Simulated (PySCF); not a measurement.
Precursor series Hf NH2-N(CH3)2. All species are isolated molecules in the gas phase. One relaxed conformer stands for each flexible species; it need not be the lowest.

The LUMO from two functionals at the same geometries (PBE-D3(BJ)/def2-SVP), both in PySCF: PBE-D3(BJ)/def2-TZVP and B3LYP-D3(BJ)/def2-TZVP. B3LYP has the VWN-RPA correlation part, as in Gaussian. 

```csv
species,B3LYP-D3(BJ)/def2-TZVP (eV)
0 of 4 NH2 replaced by N(CH3)2 ([Hf(NH2)4]),-0.18
2 of 4 NH2 replaced by N(CH3)2,-0.06
3 of 4 NH2 replaced by N(CH3)2,-0.01
```

Q: What does PBE-D3(BJ)/def2-TZVP give for each?

A: 
- 0 of 4 NH2 replaced by N(CH3)2 ([Hf(NH2)4]): -0.57
- 2 of 4 NH2 replaced by N(CH3)2: -0.51
- 3 of 4 NH2 replaced by N(CH3)2: -0.48
Over these rows, drawn at random from the members with no instability flagged (it was tested for open shells, ions and some series alone), PBE minus B3LYP-D3(BJ): mean -0.44 eV, from -0.47 eV to -0.39 eV.
